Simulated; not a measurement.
Cost and result for the atomization energy of C$_{2}$H$_{6}$AlClO$_{2}$, SMILES `C[O][Al]([OH])[CH2]Cl` (12 atoms, 11 bonds).

```xyz
12

C     1.9415    0.7124    0.0460
O     1.0916   -0.1194   -0.6871
Al   -0.5285   -0.5557   -0.5927
O    -1.1394   -1.7707   -1.5938
C    -1.7489    0.2885    0.6709
Cl   -1.1167   -0.4616    2.2010
H     1.4325    1.2041    0.8841
H     2.3601    1.4894   -0.6023
H     2.7739    0.1313    0.4563
H    -0.5882   -2.2874   -2.1790
H    -2.7961    0.0018    0.5926
H    -1.6817    1.3670    0.8039
```

The species carries charge 0 and has multiplicity 1. The structure was optimised at the PBE0-D4/def2-TZVP level. It is one conformer, not always the lowest. Program: an electronic-structure code. All runs use 2 threads of an AMD EPYC 7R13 on a shared host and a share of an NVIDIA H100 80 GB. Times are those of one run each, without the atoms' runs, and a repeat can differ threefold. Electronic energies, without spin–orbit coupling; frozen cores. CCSD(T)/CBS adds CCSD(T) − MP2 in def2-TZVPP to the MP2 limit, and its time is that of the two runs behind it. T1 = 0.012. B3LYP takes the VWN-RPA correlation (the form of Gaussian; ORCA's B3LYP/G).

CCSD(T)/CBS is a level of theory with its own doubt, some kJ/mol a heavy atom from the limit and from the frozen cores, so smaller differences don't rank the functionals.

| level | functions | wall time | atomization (kJ/mol) | difference from CCSD(T)/CBS | per bond |
| --- | --- | --- | --- | --- | --- |
| PBE-D4/def2-TZVPP (with forces) | 292 | 3.6 s | 4588.0 | 64.8 | 5.9 |
| PBE0-D4/def2-TZVPP | 292 | 3.6 s | 4494.9 | -28.3 | -2.6 |
| r2SCAN-D4/def2-TZVPP (with forces) | 292 | 4 s | 4527.0 | 3.8 | 0.3 |
| B3LYP-D4/def2-TZVPP (with forces) | 292 | 4.7 s | 4490.9 | -32.3 | -2.9 |
| B2PLYP/def2-TZVPP | 292 | 6 s | 4457.5 | -65.7 | -6.0 |
| ωB97X-V/def2-TZVPP | 292 | 6 s | 4514.0 | -9.2 | -0.8 |
| MP2/def2-QZVPP | 548 | 6.5 s | 4581.0 | 57.8 | 5.3 |
| ωB97M-V/def2-TZVPP (with forces) | 292 | 9 s | 4523.7 | 0.5 | 0.0 |
| CCSD(T)/def2-TZVPP | 292 | 12 s | 4396.3 | -126.9 | -11.5 |
| CCSD(T)/CBS(def2) | – | 19 s | 4523.2 | 0.0 | 0.0 |

In def2-TZVPP, CCSD(T) changes the Hartree–Fock value by +1145.6 kJ/mol (the triples alone add +70.6 kJ/mol) and MP2 changes it by +1254.7 kJ/mol; breaking electron pairs costs correlation energy, which Hartree–Fock lacks. From PBE to PBE0 (25 % exact exchange), in def2-TZVPP and without D4, the atomization energy moves by −89.6 kJ/mol: exact exchange takes away binding that semilocal exchange gives to molecules. The D4 term adds +39.7 kJ/mol with B3LYP and +21.3 kJ/mol with PBE0; it sums over pairs of atoms, weighted by their polarisabilities, and B3LYP, whose exchange is more repulsive, gets the larger term.
